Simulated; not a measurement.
## Reading a saddle point

A first-order saddle point of C2H7BS, singlet, PBE0-D4/def2-TZVP, with one imaginary mode of 1087i cm⁻¹:

```
11
angstrom
B -0.5341 -0.4446 -0.1036
C 1.2592 -0.3931 0.1021
S -1.1974 -2.0184 -0.3406
H 0.4280 -1.4087 -0.1021
C -1.0922 1.0103 -0.0188
H 1.9640 -1.2360 0.0869
H 1.5354 0.2806 -0.7070
H 1.3349 0.0802 1.0795
H -2.1776 0.9962 -0.1260
H -0.6761 1.6475 -0.8059
H -0.8443 1.4860 0.9355
```

Program: an electronic-structure code. Basis: def2-TZVPP and def2-QZVPP. Cores are frozen in the correlated methods. Extrapolation: Hartree–Fock as exp(−7.88 √X), correlation as X^−2.97.

Which contacts change along the imaginary mode, and what lies on either side? (Judge from chemistry; the calculation decides.)

Computed: The step is C₂H₇BS ([CH3][B]([CH3])[SH]) → CH₃BS ([CH3][B][S]) + CH₄, with the molecules in contact on both sides. Shortening one way: C2–H4; lengthening the same way: B1–C2, S3–H4.
```csv
pair,one side (Å),saddle (Å),other side (Å)
C2–H4,2.84,1.33,1.09
B1–C2,1.57,1.81,3.77
S3–H4,1.34,1.75,3.40
```

Which side is lower, and how far does the saddle lie above each? (To be estimated.)

Computed: The side with B1–C2, S3–H4 short is lower by 0.332 eV; the saddle lies 2.365 eV above it and 2.033 eV above the other (CCSD(T) at an estimated basis limit (MP2 extrapolated from triple and quadruple zeta, plus CCSD(T) − MP2 in triple zeta); electronic energies).

The T1 diagnostic stays at or below 0.016. The end structure is not quite a true minimum (one mode of 26i cm⁻¹).

Labels in which every atom is bracketed show which atoms are joined, not bond orders.

For scale, one of the runs: CCSD(T)/def2-TZVPP, 233 basis functions, launched by `dft run in.yaml --threads 4 --pin off --events-out ev --progress --plain --max-ram 9574MiB`. The run took 75 s on 4 CPU threads of an Arm Neoverse V1 (shared host), with 4.1 GiB of host memory at its peak.
